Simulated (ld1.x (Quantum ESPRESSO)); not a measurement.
# Varying the TM potential for Fr

Base potential:

ld1.x (Quantum ESPRESSO) 7.5 input, shortened:

```
&input
   title='Fr', zed=87., rel=1, dft='PZ', iswitch=3,
   config='[Rn] 6d0 7s0.5 7p0'
 /
 &inputp
   pseudotype=2, tm=.true., lloc=0,
   nlcc=.true., rcore=2.50
 /
3
7P  2  1   0.00   0.00  3.60  3.60  0.0
6D  3  2   0.00   0.00  3.85  3.85  0.0
7S  1  0   0.50   0.00  3.70  3.70  0.0
 &test
   configts(1)='6d0 7s0.5 7p0'
 /
```

Cutoffs, loose and tight: the cutoffs (Ry, on a coarse ladder) from which the occupation-weighted sum of valence levels, in a spherical-Bessel basis at the reference potential, stays within 10 and 1 mRy of its value at 400 Ry. They do not see the model core or the augmentation charge, which bear on the density cutoff. Test errors are all-electron minus pseudo excitation energies from the reference, over the configurations 6d0 7s1 7p0; 6d0 7s0 7p1; 6d1 7s0 7p0; 6d0.5 7s0.5 7p0 (two spin-polarised tests are not counted in the largest error). A dash means not determined; rows that change the core or the reference have their own tests. The largest error is taken over the tests solved by every variant that gives reliable tests at all: 6d0 7s1 7p0; 6d0.5 7s0.5 7p0; 6d1 7s0 7p0.

For the base: The cutoffs count occupied waves only; the empty 7p level needs 21 Ry at the loose tolerance.

A true bound ghost makes a file unfit for plane-wave use even where its test errors are small: the radial tests pick states by their node count and pass the ghost by. Where a test does run into it, the solver fails or the error is huge.

| change | outcome | cutoff, loose | cutoff, tight | bound ghosts | largest test error (meV) |
| --- | --- | --- | --- | --- | --- |
| base | generated | 6 Ry | 6 Ry | p | -6.0 |
| wave 7p (bound): rc 3.60 bohr becomes 7p (bound): rc 2.46 bohr | generated | 6 Ry | 6 Ry | p | -5.9 |
| wave 7p (bound): rc 3.60 bohr becomes 7p (bound): rc 2.66 bohr | generated | 6 Ry | 6 Ry | p | -6.0 |
| wave 7p (bound): rc 3.60 bohr becomes 7p (bound): rc 3.02 bohr | generated | 6 Ry | 6 Ry | p | -6.0 |
| wave 7p (bound): rc 3.60 bohr becomes 7p (bound): rc 3.44 bohr | generated | 6 Ry | 6 Ry | p | -6.0 |
| wave 7p (bound): rc 3.60 bohr becomes 7p (bound): rc 3.84 bohr | generated | 6 Ry | 6 Ry | p | -5.9 |
| wave 7p (bound): rc 3.60 bohr becomes 7p (bound): rc 4.26 bohr | generated | 6 Ry | 6 Ry | p | -6.0 |
| wave 7p (bound): rc 3.60 bohr becomes 7p (bound): rc 4.66 bohr | generated | 6 Ry | 6 Ry | none | -5.9 |
| wave 7p (bound): rc 3.60 bohr becomes 7p (bound): rc 4.96 bohr | generated | 6 Ry | 6 Ry | none | -5.9 |
| wave 7p (bound): rc 3.60 bohr becomes 7p (bound): rc 5.46 bohr | generated | 6 Ry | 6 Ry | none | -5.9 |

Reading the sweep of the p radius (base included, trends over the rows without a ghost): Bound ghosts are found at 2.46, 2.66, 3.02, 3.44, 3.6, 3.84, 4.26 bohr.

Cost: 10 timed runs behind this took 2.1 to 2.4 s of wall time each (median 2.1 s), on one thread (processor not recorded).
